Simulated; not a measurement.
Reactions of `[F][Sn]([F])([F])[Cl]`.

Calculated with an electronic-structure code (gas phase, PBE0-D4/def2-TZVP geometries, no zero-point term in ΔE). CCSD(T)/CBS is the MP2 limit (def2-TZVPP, def2-QZVPP) plus CCSD(T) − MP2 in def2-TZVPP, frozen cores. Functionals use def2-TZVPP. B3LYP here is the variant with VWN-RPA as its local correlation; programs differ in this. def2 core potentials past Kr. For Br, Ge, I, In, Mg, Sn, V outer-core shells are correlated without core-valence functions, which leaves a few kJ/mol of doubt a bond. Scalar relativity is left out up to krypton. One conformer a species, not always the lowest.

| reaction | MP2/CBS(def2) (kJ/mol) | B3LYP-D4 (kJ/mol) | ωB97X-V (kJ/mol) | ωB97M-V (kJ/mol) | CCSD(T)/CBS(def2) (kJ/mol) |
| --- | --- | --- | --- | --- | --- |
| `[F][Sn]([F])([F])[Cl]` + `[OH][Mg][O][SiH3]` → `[F][Sn]([F])([F])[O][SiH3]` + `[OH][Mg][Cl]` | 2 | 1 | -4 | -1 | 0 |
| `[F][Sn]([F])([F])[Cl]` + `OC[SiH2]Br` → `[F][Sn]([F])([Cl])[Br]` + `OC[SiH2]F` | -91 | -94 | -86 | -89 | -90 |
| `[F][Sn]([F])([F])[Cl]` + `[CH3][V](=[NH])([F])[Cl]` → `[F][Sn]([F])([Cl])[Cl]` + `[CH3][V](=[NH])([F])[F]` | -18 | -48 | -49 | -48 | -38 |
| `[F][Sn]([F])([F])[Cl]` + `[CH3][Ge]([F])([SiH3])[Cl]` → `[F][Sn]([F])([SiH3])[Cl]` + `[CH3][Ge]([F])([F])[Cl]` | -73 | -74 | -72 | -74 | -68 |
| `[F][Sn]([F])([F])[Cl]` + `FB1CB1Cl` → `[F][Sn]([F])([Cl])[Cl]` + `FB1CB1F` | -64 | -74 | -70 | -72 | -68 |
| `[F][Sn]([F])([F])[Cl]` + `C=[CH][InH][Cl]` → `C=[CH][Sn]([F])([F])[F]` + `[Cl][InH][Cl]` | -56 | -60 | -60 | -59 | -58 |
| `[F][Sn]([F])([F])[Cl]` + `O[SiH](F)I` → `[F][Sn]([F])([Cl])[I]` + `O[SiH](F)F` | -149 | -146 | -137 | -141 | -147 |
| `[F][Sn]([F])([F])[Cl]` + `CN[SiH](N)[SiH3]` → `[F][Sn]([F])([SiH3])[Cl]` + `CN[SiH](N)F` | -200 | -195 | -187 | -197 | -192 |
| `[F][Sn]([F])([F])[Cl]` + `CO[SiH](F)[SiH3]` → `C[O][Sn]([F])([F])[F]` + `F[SiH]([SiH3])Cl` | 61 | 68 | 66 | 68 | 63 |
| `[F][Sn]([F])([F])[Cl]` + `[F][Ge]([F])([F])[I]` → `[F][Sn]([F])([Cl])[I]` + `[F][Ge]([F])([F])[F]` | -52 | -44 | -43 | -44 | -48 |

Largest T1 diagnostic: 0.031, for `[CH3][V](=[NH])([F])[Cl]`, so its coupled-cluster energy is less sure.

Wall times of runs on species here (4 to 15 atoms): PBE0-D4/def2-TZVPP single point (28 runs), 0.65 to 9.6 s each on 2 to 8 threads, plus one NVIDIA H100 GPU for 2 of the runs; PBE0-D4/def2-TZVP vibrational analysis (26 runs), 7 s to 2.9 min each on 2 to 8 threads, plus one NVIDIA H100 GPU for 2 of the runs. They ran on various AMD EPYC, Arm Neoverse and Intel Xeon processors (where recorded). Some hosts and some GPUs were shared, so the times are rough. The program was a development build.
